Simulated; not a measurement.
Kinetic energies: the exact non-interacting value of the Kohn-Sham orbitals and orbital-free approximations, as 100 (|E| - |E exact|)/|E exact|, negative where the magnitude is too small. Species: Ba+ [Xe] 6s1; Te4+ [Kr] 4d10 5s2. Calculated with a radial shooting solver on a logarithmic mesh with Libxc functionals: non-relativistic Kohn-Sham, PBE, spin-polarised, spherical densities, point nucleus. Every spin shell is full or empty, so the densities are truly spherical. Functionals are evaluated on that one density, not self-consistently.

functional           Ba+     Te4+
exact (hartree)  7882.87  6608.06
Thomas-Fermi       -5.15    -5.24
TF + vW           +34.90   +35.83
TF + vW/9          -0.70    -0.67
TF + vW/5          +2.86    +2.98
LC94               +0.04    +0.07
APBEK              +0.08    +0.12
Perdew 92          -0.69    -0.66
Thakkar            -0.64    -0.58
Pearson            -0.92    -0.91
LKT               +18.34   +18.93
PG1               +14.38   +14.86
DePristo-Kress     -0.14    -0.10
Ernzerhof          -0.44    -0.40

Time and hardware: of two timed runs behind this, the shorter needed 0.36 s of wall time and the longer 0.4 s, on one thread (processor not recorded).
